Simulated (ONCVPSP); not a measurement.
revPBE ONCV dataset for hafnium, fully relativistic all-electron reference.

Input for ONCVPSP 4.0.1:

```
# ATOM AND REFERENCE CONFIGURATION
# atsym  z   nc   nv     iexc    psfile
  Hf 72.00   12    2  -102130      upf
#
#   n    l    f
    1    0    2.00
    2    0    2.00
    2    1    6.00
    3    0    2.00
    3    1    6.00
    3    2   10.00
    4    0    2.00
    4    1    6.00
    4    2   10.00
    4    3   14.00
    5    0    2.00
    5    1    6.00
    5    2    2.00
    6    0    2.00
#
# PSEUDOPOTENTIAL AND OPTIMIZATION
# lmax
    2
#
#   l,   rc,      ep,       ncon, nbas, qcut
    0    2.20    0.00    4    9    2.70
    1    3.10    0.14    4    8    2.70
    2    2.95    0.00    3    8    5.90
#
# LOCAL POTENTIAL
# lloc, lpopt,  rc(5),   dvloc0
    4    5    1.80    6.00
#
# VANDERBILT-KLEINMAN-BYLANDER PROJECTORs
# l, nproj, debl
    0    2    2.20
    1    3    1.40
    2    3    3.00
#
# MODEL CORE CHARGE
# icmod, fcfact, rcfact
    2    0.30    0.95
#
# LOG DERIVATIVE ANALYSIS
# epsh1, epsh2, depsh
   -2.00    5.00    0.02
#
# OUTPUT GRID
# rlmax, drl
    6.00    0.01
#
# TEST CONFIGURATIONS
# ncnf
    4
# nvcnf
#   n    l    f
    2
    5    2    2.00
    6    0    1.00
#
    2
    5    2    2.00
    6    0    0.00
#
    2
    5    2    1.00
    6    0    0.00
#
    3
    5    2    2.00
    6    0    0.00
    6    1    2.00
#
```

Command:

```bash
oncvpspr.x < Hf.dat > Hf.out
```

The program printed (shortened: citation, most of the input echo, consistency checks and plot data are left out):

```
ONCVPSP  (Optimized Norm-Conservinng Vanderbilt PSeudopotential)
relativistic version 4.0.1

#   n    l    f        energy (Ha)
    1    0    2.00    -2.3961633D+03
    2    0    2.00    -4.0951964D+02
    2    1    6.00    -3.4725930D+02    -3.9106031D+02
    3    0    2.00    -9.3306286D+01
    3    1    6.00    -7.5748481D+01    -8.5135768D+01
    3    2   10.00    -5.9899790D+01    -6.1946845D+01
    4    0    2.00    -1.8799041D+01
    4    1    6.00    -1.3305956D+01    -1.5453220D+01
    4    2   10.00    -7.4210683D+00    -7.8142684D+00
    4    3   14.00    -5.8765273D-01    -6.5172146D-01
    5    0    2.00    -2.4567037D+00
    5    1    6.00    -1.2260683D+00    -1.5113841D+00
    5    2    2.00    -9.0803932D-02    -1.0728446D-01
    6    0    2.00    -1.8611300D-01

Reference configufation results
  iterations    34
  all-electron total energy (Ha)   -1.50980221D+04

Begin loop to  construct optimized pseudo wave functions
and semi-local pseudopoentials for all angular momenta

   Wellstate for l =  0  n =  8 kap= -1
     eigenvalue =   2.0139
     asymptotic potential =   2.5139
     half-point radius =  4.4978

Calculating optimized projector #   1

 for l=   0

    Fraction of norm inside rc  0.129378
    Optimizing pswf for qcut=   2.69 a_B^-1,  ecut=   3.63 Ha

optimize: ERROR ps0norm > uunorm, code will stop
```

The run stopped because the continuity conditions at rc already need more norm inside rc than the all-electron wave has, so norm conservation cannot be met.

The run took about 0.47 s on one core of a shared server CPU.
